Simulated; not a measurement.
U+, configuration [Rn] 5f3 7s2.

Calculated with a radial shooting solver on a logarithmic mesh with Libxc functionals: Dirac Kohn-Sham, LDA (Slater exchange, Perdew-Wang correlation), spin-unpolarised, spherical densities, point nucleus; open shells fill j = l - 1/2 first.

Energy parts (eV):
part                       energy
total                  -763785.94
kinetic                 937111.33
electron-nucleus      -1972594.55
Hartree                 284330.08
exchange-correlation    -12632.81

Orbitals (lengths in bohr, moments of r in powers of bohr; r(max) is where P^2 peaks):
| orbital | occ. | eigenvalue (eV) | r(max) | <r^2> |
|---|---|---|---|---|
| 1s1/2 | 2 | -115756.7 | 0.008117 | 0.0002616 |
| 2s1/2 | 2 | -21625.03 | 0.04855 | 0.003856 |
| 2p1/2 | 2 | -20852.88 | 0.03464 | 0.002658 |
| 2p3/2 | 4 | -17027.00 | 0.04359 | 0.003823 |
| 3s1/2 | 2 | -5463.219 | 0.1370 | 0.02496 |
| 3p1/2 | 2 | -5112.564 | 0.1269 | 0.02242 |
| 3p3/2 | 4 | -4231.140 | 0.1446 | 0.02855 |
| 3d3/2 | 4 | -3675.875 | 0.1112 | 0.02142 |
| 3d5/2 | 6 | -3497.020 | 0.1159 | 0.02305 |
| 4s1/2 | 2 | -1396.167 | 0.3050 | 0.1158 |
| 4p1/2 | 2 | -1238.428 | 0.3009 | 0.1156 |
| 4p3/2 | 4 | -1008.377 | 0.3356 | 0.1433 |
| 4d3/2 | 4 | -757.1496 | 0.3233 | 0.1427 |
| 4d5/2 | 6 | -714.8593 | 0.3332 | 0.1515 |
| 4f5/2 | 6 | -384.3990 | 0.2831 | 0.1453 |
| 4f7/2 | 8 | -373.3814 | 0.2875 | 0.1497 |
| 5s1/2 | 2 | -315.9329 | 0.6337 | 0.4981 |
| 5p1/2 | 2 | -254.6511 | 0.6522 | 0.5418 |
| 5p3/2 | 4 | -199.9267 | 0.7247 | 0.6732 |
| 5d3/2 | 4 | -110.4454 | 0.7842 | 0.8575 |
| 5d5/2 | 6 | -102.3552 | 0.8082 | 0.9147 |
| 5f5/2 | 3 | -11.0137 | 1.056 | 2.607 |
| 5f7/2 | 0 | -10.1709 | 1.077 | 2.785 |
| 6s1/2 | 2 | -55.1213 | 1.350 | 2.419 |
| 6p1/2 | 2 | -37.3849 | 1.473 | 3.039 |
| 6p3/2 | 4 | -28.3518 | 1.669 | 3.977 |
| 7s1/2 | 2 | -10.1191 | 3.286 | 15.06 |

The highest occupied level is 7s1/2 at -10.119 eV. The configuration is held as typed, so some empty levels lie below it. For comparison, the ionisation energy in NIST's Atomic Spectra Database is 11.6 eV (measured). In exact Kohn-Sham theory the highest level is minus the ionisation energy, but local and semilocal functionals leave it too shallow, through self-interaction and a potential that decays too fast; potentials with the right tail come closer. Summed over all electrons, <r^2> = 83.50 bohr^2, which gives a Langevin (diamagnetic) susceptibility term of -66.1 x 10^-6 cm^3/mol.

Beside tabulated values, note that spin-unpolarised runs miss the spin-polarisation part of the exchange energy of open shells.

The calculation behind this needed 0.3 s on one thread (processor not recorded).
